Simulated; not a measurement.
Reactions of CH$_{6}$AlB (`[BH2][AlH][CH3]`).

Computed with an electronic-structure code on PBE0-D4/def2-TZVP structures; ΔE is electronic, products minus reactants. CCSD(T)/CBS adds triple-zeta CCSD(T) − MP2 to the extrapolated MP2 energy (def2 sets, frozen cores). This one scheme is used for every species. def2 core potentials past Kr. For Br, Ga, Te outer-core shells are correlated without core-valence functions, which leaves a few kJ/mol of doubt a bond. Scalar relativity is left out up to krypton. One conformer a species, not always the lowest. Close contacts that the SMILES don't draw, and that count in the energies: Br···Ga 2.83 Å in `[CH3][GaH][CH2]Br`.

| reaction | CCSD(T)/CBS(def2) (kcal/mol) |
| --- | --- |
| `[BH2][AlH][CH3]` + `O[SiH2]BO[SiH3]` → `[BH2][AlH][O][SiH3]` + `CB[SiH2]O` | ? |
| `[BH2][AlH][CH3]` + `C[SiH2]O` → `[BH2][AlH][O][SiH2]C` + CH₄ | -41.3 |
| `[BH2][AlH][CH3]` + `CC(C)B(O)O` → `COB(O)C(C)C` + `[BH2][AlH2]` | 24.1 |
| `[BH2][AlH][CH3]` + `[CH3][GaH][CH2]Br` → `B[CH2][GaH][CH3]` + `[CH3][AlH][Br]` | -71.0 |
| `[BH2][AlH][CH3]` + `CO[SiH3]` → `[CH3][AlH][SiH3]` + `BOC` | -24.3 |
| `[BH2][AlH][CH3]` + `CN[SiH3]` → `[BH2][AlH][N](C)[SiH3]` + CH₄ | ? |
| `[BH2][AlH][CH3]` + `CNC[TeH]` → `BNC[TeH]` + `[CH3][AlH][CH3]` | -62.2 |

Fill in the missing values. (An estimate is asked.)

Computed: `[BH2][AlH][CH3]` + `O[SiH2]BO[SiH3]` → `[BH2][AlH][O][SiH3]` + `CB[SiH2]O`: -9.1 kcal/mol; `[BH2][AlH][CH3]` + `CN[SiH3]` → `[BH2][AlH][N](C)[SiH3]` + CH₄: -26.5 kcal/mol.

Largest T1 diagnostic: 0.014, for `BOC`.

Wall times of runs on species here (5 to 18 atoms): PBE0-D4/def2-TZVP relaxation (21 runs), 0.85 s to 3 min each on 2 to 4 threads, plus one NVIDIA H100 GPU for 2 of the runs; PBE0-D4/def2-TZVP vibrational analysis (13 runs), 1.7 s to 2.8 min each on 2 to 4 threads. They ran on various AMD EPYC, Arm Neoverse and Intel Xeon processors (where recorded). Some hosts and some GPUs were shared, and the program was a development build.
